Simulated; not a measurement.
`C[CH](C)[Ga]([OH])[OH]` + `[OH][Sn][F]` → `CC(C)[O][Sn][F]` + `[OH][GaH][OH]`  (substitution at a C–Ga bond)

Isolated molecules relaxed with PBE0-D4/def2-TZVP; ΔE leaves out vibrations. CCSD(T)/CBS is the MP2 limit (def2-TZVPP, def2-QZVPP) plus CCSD(T) − MP2 in def2-TZVPP, frozen cores. Functionals use def2-TZVPP. B3LYP here is the variant with VWN-RPA as its local correlation; programs differ in this. def2 core potentials past Kr. For Ga, Sn outer-core shells are correlated without core-valence functions, which leaves a few kJ/mol of doubt a bond. Scalar relativity is left out up to krypton. Each species was taken in one conformer, which may not be the lowest.

```
             level  ΔE (kJ/mol)  difference from CCSD(T)/CBS
         r2SCAN-D4         32.8                         -9.8
            B2PLYP         34.5                         -8.1
             B3LYP         33.4                         -9.2
     HF/def2-TZVPP         22.6                        -20.0
   CCSD/def2-TZVPP         35.7                         -6.9
CCSD(T)/def2-TZVPP         35.5                         -7.1
     HF/def2-QZVPP         22.5                        -20.1
    MP2/def2-QZVPP         46.1                          3.5
      HF/CBS(def2)         22.4                        -20.2
    CCSD/CBS(def2)         42.8                          0.2
       CCSD(T)/CBS         42.6                            0
```

Largest T1 diagnostic among the species: 0.018.

The D4 term adds −3.8 kJ/mol with B3LYP and −2.0 kJ/mol with PBE0; it sums over pairs of atoms, weighted by their polarisabilities, and B3LYP, whose exchange is more repulsive, gets the larger term. In def2-TZVPP, CCSD(T) changes the Hartree–Fock value by +12.9 kJ/mol (the triples alone add −0.2 kJ/mol) and MP2 changes it by +19.4 kJ/mol.

CCSD(T)/CBS has its own doubt, a few kJ/mol and more with outer-core shells, so smaller differences from it don't rank the levels.

Wall-clock times of runs on species here (4 to 15 atoms): PBE0-D4/def2-TZVPP single point (4 runs), 0.7 to 8 s each on 2 to 4 threads, plus one NVIDIA H100 GPU for 2 of the runs; MP2/def2-QZVPP single point (3 runs), 5.5 to 13 s each on 2 to 4 threads, plus one NVIDIA H100 GPU for 2 of the runs; PBE0-D4/def2-TZVP relaxation (4 runs), 6 to 40 s each on 2 to 4 threads, plus one NVIDIA H100 GPU for 2 of the runs; CCSD(T)/def2-QZVPP single point, 86 s on 4 threads. They ran on various AMD EPYC and Arm Neoverse processors. The hosts and some GPUs were shared, and the program was a development build.
